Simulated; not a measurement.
Species: Te2+. Configuration: [Kr] 4d10 5s1 5p3 (not the ground configuration).

Calculated with a radial shooting solver on a logarithmic mesh with Libxc functionals: Dirac Kohn-Sham, LDA (Slater exchange, Perdew-Wang correlation), spin-unpolarised, spherical densities, point nucleus; open shells are shared between the two j in proportion to 2j + 1.

Energy parts (eV):
total: -184758.401
kinetic: 195349.835
electron-nucleus: -447957.465
Hartree: 72466.963
exchange-correlation: -4617.734

Orbitals (lengths in bohr, moments of r in powers of bohr; <r^-3> diverges for s and p1/2):
orbital  occ.  eigenvalue (eV)   <1/r>  <r^-3>      <r^4>  small-component weight
1s1/2       2        -31592.28   55.53       -  2.880e-06                3.66e-02
2s1/2       2        -4861.903   12.93       -  0.0004930                7.79e-03
2p1/2       2        -4558.903   12.92       -  0.0003153                7.82e-03
2p3/2       4        -4284.788   11.95    4902  0.0003757                7.44e-03
3s1/2       2        -983.9074   4.595       -    0.02155                2.29e-03
3p1/2       2        -859.1210   4.509       -    0.02064                2.23e-03
3p3/2       4        -808.0470   4.271   932.3    0.02365                2.13e-03
3d3/2       4        -587.0843   4.125   148.5    0.01953                2.01e-03
3d5/2       6        -576.3921   4.064   137.7    0.02038                1.98e-03
4s1/2       2        -184.7456   1.840       -     0.6465                6.48e-04
4p1/2       2        -141.7824   1.728       -     0.8212                5.86e-04
4p3/2       4        -131.9653   1.650   179.2     0.9474                5.53e-04
4d3/2       4         -63.2694   1.387   21.15      2.029                4.10e-04
4d5/2       6         -61.7802   1.368   19.41      2.135                4.01e-04
4f5/2       0          -5.1100  0.2836  0.1078       1279                2.13e-05
4f7/2       0          -5.1051  0.2826  0.1055       1287                2.11e-05
5s1/2       1         -33.8399  0.6678       -      27.49                1.18e-04
5p1/2       1         -24.0049  0.5728       -      50.21                8.86e-05
5p3/2       2         -22.8689  0.5505   20.76      57.46                8.31e-05
6s1/2       0         -10.6463  0.2929       -      678.0                3.07e-05

The highest occupied level is 5p3/2 at -22.869 eV. The density falls to 0.001 e/bohr^3 at r = 4.00 bohr. Summed over all electrons, <r^2> = 41.40 bohr^2, which gives a Langevin (diamagnetic) susceptibility term of -32.8 x 10^-6 cm^3/mol.

Timing: the calculation behind this took 0.17 s of wall time on one thread (processor not recorded).
